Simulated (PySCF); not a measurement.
**C2H8GeSi**

C2H8GeSi is a germylene (divalent Ge1, bonded to 2 C), neutral, singlet. The structure, one conformer, was relaxed in the gas phase by PBE0-D3(BJ)/def2-SVP. No frequency run checks that it is a minimum.

The strong deshielding of the divalent centre rests on a low-lying excitation, and density functionals tend to overstate it.

SMILES: [CH3][Ge][CH2][SiH3]

```xyz
12

Ge    1.077   -0.122    1.431
C     1.970    0.733   -0.134
C    -0.336   -1.069    0.383
Si   -1.787    0.036   -0.084
H     2.859    1.315    0.150
H     1.253    1.409   -0.636
H     2.261   -0.027   -0.879
H     0.072   -1.477   -0.559
H    -0.744   -1.899    0.985
H    -2.332    0.737    1.122
H    -1.355    1.085   -1.060
H    -2.901   -0.749   -0.703
```
(Å; atoms numbered from 1)

Shieldings: GIAO PBE0/pcSseg-2. Shifts are against computed references at the same level: C TMS (σ 184.1 ppm), H TMS (σ 31.24 ppm), Si TMS (σ 341.3 ppm). Core levels by delta-SCF with SCAN, pcX-2 on the ionised atom and pcseg-1 elsewhere, spin-free X2C (2p3/2 is the spin-free 2p value less a third of a first-order spin-orbit splitting); from the vacuum level, for chosen atoms.

(1) Give the NMR and core-level values of the distinct atoms.

(2) By CAM-B3LYP/def2-SVPD (TDDFT singlets, Tamm-Dancoff triplets, ionisation by delta-SCF), where does absorption start, and what does vertical ionisation take?

## Answers

(1) 
```tsv
atoms	bonded to	σ (ppm)	δ (ppm)	core level (eV)
Ge1	2 C	-294.8	-	-
C2	1 Ge + 3 H	142.7	41.4	1s 289.76
C3	1 Ge + 1 Si + 2 H	139.0	45.1	1s 289.56
Si4	1 C + 3 H	428.7	-87.4	2p3/2 106.58
H5 H6 H7	1 C	29.51	1.74	-
H8	1 C	29.15	2.10	-
H9	1 C	27.77	3.47	-
H10 H11 H12	1 Si	27.33	3.91	-
```

Values are those of this one static structure, with the three H of a rotating XH3 group averaged; atoms that internal rotation interchanges would show their mean in an NMR spectrum. The mean hides a wide spread in H5 H6 H7 (σ from 28.0 to 30.3 ppm).

(2) The lowest singlet lies at 2.59 eV (f 0.013), the strongest of the first 6 at 6.56 eV (f 0.326), the lowest triplet at 1.52 eV; vertical ionisation takes 8.31 eV.

Shieldings and excitations lack spin-orbit coupling, which matters at and next to atoms heavier than Zn.

Cost: 3 timed runs behind this (inputs of 12 atoms) took 16 to 46 s of wall time each, on one thread of Arm Neoverse V2. Among them: TDDFT CAM-B3LYP/def2-SVPD, 45 s; PBE0/pcSseg-2 NMR shielding, 46 s. The times give a sense of scale, and aren't a controlled comparison. The hosts were shared, so the times are rough.
